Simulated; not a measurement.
Results of a calculation; reference values are marked as such.
Q: These are the eigenvalues of the occupied orbitals of an atom or ion with whole-number occupations (eV). Code: a radial shooting solver on a logarithmic mesh with Libxc functionals. Model: non-relativistic Kohn-Sham, TPSS, spin-polarised, spherical densities, point nucleus; meta-GGA in the generalised Kohn-Sham scheme.

orbital  eigenvalue
1s up     -115516.9
1s down   -115516.5
2s up     -21039.12
2s down   -21038.99
2p up     -20424.47
2p down   -20424.20
3s up     -6068.629
3s down   -6068.448
3p up     -5765.243
3p down   -5764.994
3d up     -5201.638
3d down   -5201.383
4s up     -2208.548
4s down   -2208.241
4p up     -2064.572
4p down   -2064.210
4d up     -1796.624
4d down   -1796.211
4f up     -1425.023
4f down   -1424.588
5s up     -1072.666
5s down   -1069.983
5p up     -1008.863
5p down   -1006.226

Which element is it, and in what charge state? The configuration may be excited. Open shells, if any, are filled with parallel spins first.

A: Z = 98, californium, charge +31: Cf31+ in [Kr] 4d10 4f14 5s2 5p5. The list shows which subshells hold electrons but not how many an open one holds; the 1s level, -4245.2 hartree, gives Z - s = 92.1 by -(Z - s)^2/2, which with screening narrows Z to a few neighbours, and the depths of the outer levels then fix element, charge and occupations together.

Cost: the calculation behind this took 0.17 s (wall time) on one thread (processor not recorded).
